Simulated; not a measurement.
C₂H₉BrSi, closed shell: at the end structure of a reaction step.

Input (in.yaml):

```yaml
crystal:
  periodic: [false, false, false]
  atoms:
    - {symbol: Si, position_ang: [-0.285084, 0.354627, -0.938506]}
    - {symbol: H, position_ang: [2.200452, -0.448034, 2.301102]}
    - {symbol: C, position_ang: [-0.954150, 1.235592, 0.556327]}
    - {symbol: C, position_ang: [-0.183347, -1.487328, -0.703519]}
    - {symbol: H, position_ang: [-1.083575, 0.687223, -2.145977]}
    - {symbol: H, position_ang: [2.312509, -0.111303, 1.643513]}
    - {symbol: Br, position_ang: [1.779251, 1.126866, -1.344644]}
    - {symbol: H, position_ang: [-0.974841, 2.314983, 0.395311]}
    - {symbol: H, position_ang: [-1.974122, 0.899096, 0.764352]}
    - {symbol: H, position_ang: [-0.337727, 1.030453, 1.434185]}
    - {symbol: H, position_ang: [0.444121, -1.733486, 0.155765]}
    - {symbol: H, position_ang: [-1.182189, -1.898845, -0.530845]}
    - {symbol: H, position_ang: [0.238701, -1.969842, -1.586967]}
basis:
  gaussian: {orbitals: def2-TZVPP}
correlation: {method: ccsd_t}
```

Command:

```bash
dft run in.yaml --threads 8 --pin off --events-out ev --progress --plain --max-ram 19148MiB
```

Output of the program:

```
Functional definition: HF
  name "HF"
  cite "Fock, Z. Phys. 61, 126 (1930) doi:10.1007/BF01340294"
  parent pbe
  exchange = exact_x
  correlation = 0
1610 factors; integrals over basis functions are off by at most 1.2e-3 eV
mean field evaluation 1: about -80063.8537 eV, gradient 3.4e1 eV
mean field evaluation 2: about -80064.0484 eV, gradient 3.4e1 eV
mean field evaluation 4: about -80067.1016 eV, gradient 2.9e0 eV
mean field evaluation 8: about -80067.1424 eV, gradient 1.6e-1 eV
mean field evaluation 16: about -80066.4471 eV, gradient 1.3e1 eV
mean field -80067.14251322 eV, -2942.4132159024 hartree, gradient 2.9e-6 eV, S^2 0.000000; 0 other end points of the search recorded, 0 dependent functions left out
16 core orbitals not correlated: weight in the atoms' cores, before any rotation towards them, 1.000 or more for the frozen orbitals, at most 0.000 for the correlated occupied ones
reference -80067.14251322 eV, -2942.4132159024 hartree; 19, 19 occupied and 243, 243 virtual orbitals, 1610 factors
second order -21.54362064 eV of doubles, -0.00000000 eV of singles
cycle   1  -22.36476797 eV  change   -8.2e-1 eV  update   8.8e-2
cycle   2  -22.91594854 eV  change   -5.5e-1 eV  update   2.5e-2
cycle   3  -22.97739467 eV  change   -6.1e-2 eV  update   9.5e-3
cycle   4  -22.97136331 eV  change    6.0e-3 eV  update   2.1e-3
cycle   5  -22.97169460 eV  change   -3.3e-4 eV  update   7.3e-4
cycle   6  -22.97154155 eV  change    1.5e-4 eV  update   1.8e-4
cycle   7  -22.97147486 eV  change    6.7e-5 eV  update   5.4e-5
cycle   8  -22.97149246 eV  change   -1.8e-5 eV  update   1.7e-5
perturbative correction -0.79795832 eV, -0.0293244274 hartree
Total energy: -80090.91196400 eV, -2943.2867271072 hartree
```

The lines “mean field evaluation” count trial sets of orbitals through the whole run, from several starts and some on an approximate energy, so they need not fall steadily or lie above the final value.

Hardware: 8 CPU threads of an Arm Neoverse V2, shared host. Wall time 2.6 min; peak host memory 7.8 GiB.
